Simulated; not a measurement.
The numbers below are computed, except where a source is named.
Task: All-electron atom: Po III in [Hg] 6p1 5f1 (not the ground configuration). Code: a radial shooting solver on a logarithmic mesh with Libxc functionals. Model: Dirac Kohn-Sham, PW91, spin-unpolarised, spherical densities, point nucleus; open shells fill j = l - 1/2 first. Some entries of the table are withheld. Estimate them.

orbital  occ.  eigenvalue (eV)  <r> (bohr)
1s1/2       2        -93143.33     0.01553
2s1/2       2        -16812.48     0.06464
2p1/2       2        -16159.36     0.05291
2p3/2       4        -13701.69     0.06208
3s1/2       2        -4095.993      0.1681
3p1/2       2        -3801.052      0.1587
3p3/2       4        -3248.867      0.1754
3d3/2       4        -2768.165      0.1521
3d5/2       6        -2651.604      0.1571
4s1/2       2        -968.9661      0.3698
4p1/2       2        -840.2186      0.3704
4p3/2       4        -703.1983      0.4052
4d3/2       4              (1)      0.4079
4d5/2       6              (2)      0.4189
4f5/2       6        -197.4319      0.4260
5s1/2       2        -192.7654      0.8096
4f7/2       8        -191.4514      0.4320
5p1/2       2        -147.4463      0.8589
5p3/2       4        -120.2342      0.9462
5d3/2       4         -56.3832       1.145
5d5/2       6         -52.9009       1.183
6s1/2       2         -36.4242       1.950
6p1/2       1         -25.7846         (3)
6p3/2       0         -22.3540         (4)
5f5/2       1          -6.5847       4.347
5f7/2       0          -6.5545       4.392

Result: 
(1) 4d3/2 eigenvalue (eV): -494.4649
(2) 4d5/2 eigenvalue (eV): -468.9077
(3) 6p1/2 <r> (bohr): 2.255
(4) 6p3/2 <r> (bohr): 2.498

The run behind this took 0.23 s (wall time) on one thread of AMD EPYC 7R43. The host was shared, so the time is rough.
